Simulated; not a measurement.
Values are calculated unless marked as measured or tabulated.
All-electron atom: Bk LXVI in [Ar] 3d10 4s2 4p2 (the NIST ground configuration).

Code: a radial shooting solver on a logarithmic mesh with Libxc functionals. Model: Dirac Kohn-Sham, LB94 model potential, spin-unpolarised, spherical densities, finite nucleus; open shells fill j = l - 1/2 first; Fermi nuclear charge, rms radius 5.82 fm (estimated from 0.836 A^(1/3) + 0.57 fm).

Energy parts (hartree):
part                   energy
kinetic            36899.7777
electron-nucleus  -69497.2814
Hartree             4473.5862
(The LB94 potential has no energy functional, so no total or exchange-correlation energy is given.)

Orbitals (lengths in bohr, moments of r in powers of bohr; r(90%) holds 90 % of the orbital's charge):
1s1/2: occ. 2; eigenvalue (hartree) -5007.522; <r^4> 1.465e-07; r(90%) 0.0234; <r^2> 0.0002243; <1/r> 135.2
2s1/2: occ. 2; eigenvalue (hartree) -1077.296; <r^4> 0.00001912; r(90%) 0.0824; <r^2> 0.003258; <1/r> 34.70
2p1/2: occ. 2; eigenvalue (hartree) -1048.456; <r^4> 0.00001067; r(90%) 0.0709; <r^2> 0.002209; <1/r> 34.76
2p3/2: occ. 4; eigenvalue (hartree) -862.8182; <r^4> 0.00002211; r(90%) 0.0853; <r^2> 0.003355; <1/r> 24.33
3s1/2: occ. 2; eigenvalue (hartree) -381.8845; <r^4> 0.0006359; r(90%) 0.197; <r^2> 0.02054; <1/r> 12.75
3p1/2: occ. 2; eigenvalue (hartree) -368.7653; <r^4> 0.0005272; r(90%) 0.189; <r^2> 0.01824; <1/r> 12.69
3p3/2: occ. 4; eigenvalue (hartree) -323.7931; <r^4> 0.0008676; r(90%) 0.213; <r^2> 0.02373; <1/r> 9.925
3d3/2: occ. 4; eigenvalue (hartree) -303.4982; <r^4> 0.0005277; r(90%) 0.190; <r^2> 0.01753; <1/r> 9.810
3d5/2: occ. 6; eigenvalue (hartree) -294.4877; <r^4> 0.0006060; r(90%) 0.196; <r^2> 0.01895; <1/r> 9.285
4s1/2: occ. 2; eigenvalue (hartree) -188.5149; <r^4> 0.008687; r(90%) 0.375; <r^2> 0.07903; <1/r> 6.167
4p1/2: occ. 2; eigenvalue (hartree) -182.7267; <r^4> 0.008219; r(90%) 0.371; <r^2> 0.07616; <1/r> 6.106
4p3/2: occ. 0; eigenvalue (hartree) -166.8667; <r^4> 0.01183; r(90%) 0.406; <r^2> 0.09188; <1/r> 5.118
4d3/2: occ. 0; eigenvalue (hartree) -158.2521; <r^4> 0.01013; r(90%) 0.393; <r^2> 0.08343; <1/r> 5.013
4d5/2: occ. 0; eigenvalue (hartree) -155.0046; <r^4> 0.01111; r(90%) 0.402; <r^2> 0.08755; <1/r> 4.822
5s1/2: occ. 0; eigenvalue (hartree) -112.5439; <r^4> 0.06395; r(90%) 0.613; <r^2> 0.2185; <1/r> 3.626

The highest occupied level is 4p1/2 at -4972.2 eV. The electron density at the nucleus is 9.482e+06 e/bohr^3. The density falls to 0.001 e/bohr^3 at r = 0.68 bohr. For comparison, the ionisation energy in NIST's Atomic Spectra Database is 4940 eV (theoretical). In exact Kohn-Sham theory the highest level is minus the ionisation energy, but local and semilocal functionals leave it too shallow, through self-interaction and a potential that decays too fast; potentials with the right tail come closer. Summed over all electrons, <r^2> = 0.6915 bohr^2, which gives a Langevin (diamagnetic) susceptibility term of -0.548 x 10^-6 cm^3/mol.

Beside tabulated values, note that spin-unpolarised runs miss the spin-polarisation part of the exchange energy of open shells.

Time and hardware: the calculation behind this needed 0.13 s on one thread (processor not recorded).
